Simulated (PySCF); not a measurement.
Species: CoCp(PH3)2, C5H11CoP2 (singlet state).
Structure used (PBE0-D3(BJ)/def2-SVP), in Å, numbered top down from 1:
```
atom  x, y, z in Å
Co1   -0.0016    0.0098   -0.1291
C2    -1.1648    0.2972    1.5208
C3    -0.0797    1.2164    1.5818
C4     1.1084    0.4414    1.5328
C5     0.7568   -0.9571    1.5411
C6    -0.6479   -1.0464    1.5416
H7    -2.2221    0.5638    1.5265
H8    -0.1483    2.3015    1.6279
H9     2.1253    0.8344    1.5467
H10    1.4599   -1.7888    1.5437
H11   -1.2409   -1.9596    1.5447
P12    1.5391    0.0243   -1.5395
H13    2.6981   -0.7933   -1.3553
H14    2.2863    1.2080   -1.8528
H15    1.3065   -0.3398   -2.9001
P16   -1.5405    0.0021   -1.5402
H17   -1.3031   -0.3502   -2.9033
H18   -2.3133    1.1713   -1.8443
H19   -2.6809   -0.8415   -1.3584
```

Mayer bond orders were computed from the PBE0/pcSseg-1 (pcSseg-2 on Co) density (PySCF). Geometry: PBE0-D3(BJ)/def2-SVP; no solvent, vibrations or thermal averaging.

Problem. The orders 0.38, 0.47, 0.89, 1.10, 1.22, 1.30 belong to the bonds Co1–C4, Co1–C5, Co1–P16, C2–C6, C3–C4, C5–C6, in another order. Match them.

Solution. Co1–C5 0.38; Co1–C4 0.47; Co1–P16 0.89; C2–C6 1.10; C3–C4 1.22; C5–C6 1.30.

Problem. Set the orders of all bonds between heavy atoms beside their lengths and the difference of the Hirshfeld charges at their ends.

Solution. 
| bond | Mayer order | length (Å) | q(first) − q(second) (e) |
| --- | --- | --- | --- |
| C5–C6 | 1.305 | 1.408 | +0.001 |
| C3–C4 | 1.223 | 1.419 | -0.010 |
| C2–C3 | 1.197 | 1.423 | +0.011 |
| C2–C6 | 1.101 | 1.440 | +0.007 |
| C4–C5 | 1.092 | 1.442 | +0.005 |
| Co1–P12 | 0.891 | 2.089 | -0.011 |
| Co1–P16 | 0.891 | 2.088 | -0.011 |
| Co1–C2 | 0.486 | 2.039 | +0.168 |
| Co1–C4 | 0.471 | 2.045 | +0.169 |
| Co1–C5 | 0.383 | 2.074 | +0.174 |
| Co1–C6 | 0.366 | 2.080 | +0.175 |
| Co1–C3 | 0.329 | 2.095 | +0.179 |

Mayer orders depend on the basis set.

Timing: the PBE0/pcSseg-1 Co:pcSseg-2 NMR shielding run behind this (19 atoms in its input) took 59 s of wall time on 2 threads of AMD EPYC 7B13, with a peak memory of 2.1 GiB. The host was shared with other jobs, which can slow a run.
